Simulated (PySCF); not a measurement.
These are PySCF 2.14.0 with PBE-D3(BJ)/def2-TZVP // PBE0-D3(BJ)/def2-TZVP values and carry that method's errors. Isolated molecules, 0 K electronic values unless said otherwise. One relaxed conformer stands for a flexible species; it need not be the lowest. Excitations are Tamm–Dancoff values on a coarser integration grid. The basis has no diffuse functions, so Rydberg states are missing or too high.

Reference species (SMILES): `CCC=C=C` (neutral, multiplicity 1).

S1 excitation (TDA): 5.54 eV
LUMO: -0.61 eV
HOMO–LUMO gap: 5.44 eV

Changed species: `[C-]#[N+]C=C=C` (X = isocyano; the reference has X = ethyl).

What does the change do to the S1 excitation (TDA), LUMO and HOMO–LUMO gap?

the S1 excitation (TDA) decreases by 0.36 eV, to 5.18 eV; the LUMO falls by 1.49 eV, to -2.10 eV; the HOMO–LUMO gap falls by 0.67 eV, to 4.77 eV.
